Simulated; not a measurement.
The same ligand exchange along the group B, Al, Ga.

Gas-phase electronic energies from the program, PBE0-D4/def2-TZVP geometries. CBS: MP2 limit from def2 TZ/QZ plus the TZ coupled-cluster correction, frozen cores. This one scheme is used for every species. Functionals use def2-TZVPP. For Ga outer-core shells are correlated without core-valence functions, which leaves a few kJ/mol of doubt a bond. Scalar relativity is left out up to krypton. One conformer a species, not always the lowest.

```tsv
reaction	PBE0-D4 (eV)	PBE-D4 (eV)	MP2/CBS(def2) (eV)	CCSD(T)/CBS(def2) (eV)
`COB(C)F` + H–F → `COB(F)F` + CH₄	-1.41	-1.38	-1.38	-1.40
`C[O][Al]([CH3])[F]` + H–F → `C[O][Al]([F])[F]` + CH₄	-1.69	-1.66	-1.81	-1.79
`C[O][Ga]([CH3])[F]` + H–F → `C[O][Ga]([F])[F]` + CH₄	-0.72	-0.72	-0.69	-0.69
```

Largest T1 diagnostic: 0.014, for `C[O][Ga]([F])[F]`.

Wall-clock times of runs on species here: PBE0-D4/def2-TZVP vibrational analysis (8 runs), 1.2 s to 5.2 min each. They ran on 2 to 4 threads of various AMD EPYC and Arm Neoverse processors (where recorded), plus one NVIDIA H100 GPU for one of the runs. Some shared hosts and GPUs; development build.
